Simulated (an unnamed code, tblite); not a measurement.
Removing and adding an electron: W(CMe)(NH2)3 (C₂H₉N₃W). Charge 0, multiplicity 1. Geometry: r2SCAN-D4/def2-SVP. The unnamed code, gas phase; energy differences of separate SCF runs; the oxidised species was run as a doublet alone; the reduced species was run as a doublet alone.

```xyz
15

W    -0.3289   -0.3045   -0.5829
C     0.4574    0.4235    0.8105
C     1.1166    1.0341    1.9790
H     2.1014    0.5735    2.1745
H     1.2821    2.1160    1.8309
H     0.5095    0.9154    2.8940
N    -2.0560    0.6435   -0.6478
H    -2.7572    0.4417   -1.3623
H    -2.4048    1.3709   -0.0307
N    -0.4288   -2.2070   -0.0766
H    -0.8424   -2.9094   -0.6918
H    -0.1069   -2.6550    0.7761
N     0.9193    0.1139   -2.0500
H     0.7412   -0.1792   -3.0120
H     1.7976    0.6226   -2.0111
```

In the def2 sets W takes a core potential; there is no spin–orbit coupling. The xTB rows come from tblite.

Problem. Estimate orbital energies and vertical ionisation energies and electron affinities at: GFN1-xTB; GFN2-xTB; PBE-D4/def2-TZVPD; PBE0-D4/def2-TZVP; PBE0-D4/def2-TZVPD; CAM-B3LYP-D4/def2-TZVP; CAM-B3LYP-D4/def2-TZVPD.

Solution. 
```json
{"level": "GFN1-xTB", "−HOMO (eV)": "9.94", "vertical IE (eV)": "12.59", "−LUMO (eV)": "5.86", "vertical EA (eV)": "3.20", "HOMO–LUMO gap (eV)": "4.08", "IE − EA (eV)": "9.38", "remarks": "–"}
{"level": "GFN2-xTB", "−HOMO (eV)": "8.78", "vertical IE (eV)": "11.60", "−LUMO (eV)": "5.96", "vertical EA (eV)": "3.30", "HOMO–LUMO gap (eV)": "2.82", "IE − EA (eV)": "8.30", "remarks": "–"}
{"level": "PBE-D4/def2-TZVPD", "−HOMO (eV)": "4.94", "vertical IE (eV)": "–", "−LUMO (eV)": "0.97", "vertical EA (eV)": "-0.46", "HOMO–LUMO gap (eV)": "3.97", "IE − EA (eV)": "–", "remarks": "HOMO above zero (-1 doublet), restricted SCF unstable in HF (singlet)"}
{"level": "PBE0-D4/def2-TZVP", "−HOMO (eV)": "6.00", "vertical IE (eV)": "7.84", "−LUMO (eV)": "0.03", "vertical EA (eV)": "–", "HOMO–LUMO gap (eV)": "5.97", "IE − EA (eV)": "–", "remarks": "restricted SCF unstable in HF (singlet)"}
{"level": "PBE0-D4/def2-TZVPD", "−HOMO (eV)": "6.07", "vertical IE (eV)": "–", "−LUMO (eV)": "0.33", "vertical EA (eV)": "-0.55", "HOMO–LUMO gap (eV)": "5.73", "IE − EA (eV)": "–", "remarks": "HOMO above zero (-1 doublet), restricted SCF unstable in HF (singlet)"}
{"level": "CAM-B3LYP-D4/def2-TZVP", "−HOMO (eV)": "7.28", "vertical IE (eV)": "7.91", "−LUMO (eV)": "-0.73", "vertical EA (eV)": "–", "HOMO–LUMO gap (eV)": "8.01", "IE − EA (eV)": "–", "remarks": "restricted SCF unstable in HF (singlet)"}
{"level": "CAM-B3LYP-D4/def2-TZVPD", "−HOMO (eV)": "7.35", "vertical IE (eV)": "–", "−LUMO (eV)": "-0.24", "vertical EA (eV)": "-0.62", "HOMO–LUMO gap (eV)": "7.59", "IE − EA (eV)": "–", "remarks": "HOMO above zero (-1 doublet), restricted SCF unstable in HF (singlet)"}
```

Run but left out: HF/def2-SVP, MP2/def2-SVP, CCSD/def2-SVP, CCSD(T)/def2-SVP (singlet: restricted singlet, unstable towards broken spin symmetry); PBE-D4/def2-TZVP (charge +1 doublet: an occupied level 0.02 eV above an empty one).   A HOMO above zero means that the electron is unbound at that level or that self-interaction error raises the level; the energy of removing that electron tells which. Raw xTB energy differences between charge states are shifted by several eV; the methods need an empirical correction for them. A negative affinity means that the extra electron isn't bound; its size then hangs on the basis.

Wall times with 15 atoms in the input: PBE-D4/def2-TZVPD single point in the unnamed code (2 runs), 2.5 to 5.5 s each on one NVIDIA H100 GPU, with 2 threads; PBE0-D4/def2-TZVPD single point in the unnamed code (2 runs), 3.1 to 12 s each on one NVIDIA H100 GPU, with 2 threads; CAM-B3LYP-D4/def2-TZVPD single point in the unnamed code (2 runs), 4.9 to 10 s each on one NVIDIA H100 GPU, with 2 threads; CAM-B3LYP-D4/def2-TZVP single point in the unnamed code (2 runs), 6.5 to 71 s each on 2 threads; PBE0-D4/def2-TZVP single point in the unnamed code (2 runs), 5.5 to 99 s each on 2 threads. They ran on 2 threads of AMD EPYC 7R13, plus one NVIDIA H100 GPU for 6 of the runs. The times give a sense of scale, and aren't a controlled comparison. The hosts and some GPUs were shared with other jobs. The unnamed code was a development build.
